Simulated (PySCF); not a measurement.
CH9NOSi3, SMILES [SiH3][C@H]1N[SiH2]O[SiH2]1.

Geometry optimised at PBE0-D3(BJ)/def2-SVP. The structure was generated by enumeration; whether it is a known compound was not checked. Other conformers were not sampled.

Two levels are set side by side: PBE/def2-TZVP (PySCF) and CAM-B3LYP/def2-TZVP (PySCF). Same geometry, gas phase. Differences are taken from unrounded values.

| quantity | CAM-B3LYP |
|---|---|
| orbital gap (eV) | 9.23 |
| highest occupied level (eV) | -8.24 |
| lowest empty level (eV) | 0.99 |
| dipole moment (D) | 1.59 |
| mean polarisability (bohr³) | 93.5 |

Question: What does PBE give, and how far is it from CAM-B3LYP? (Estimate from the structure and the level; the computed values follow.)

Answer: 
| quantity | PBE | PBE minus CAM-B3LYP |
|---|---|---|
| orbital gap (eV) | 4.66 | -4.57 |
| highest occupied level (eV) | -5.58 | 2.67 |
| lowest empty level (eV) | -0.92 | -1.90 |
| dipole moment (D) | 1.51 | -0.07 |
| mean polarisability (bohr³) | 99.6 | 6.2 |

Without exact exchange PBE keeps part of each electron's self-repulsion, which lifts occupied levels and narrows the gap. PBE's more diffuse valence density responds more strongly to a field. Differences between two approximate levels are no errors against the true value.

Rough cost on one machine, each run with all the roots and properties that it gave: CAM-B3LYP against PBE within a factor of 2.
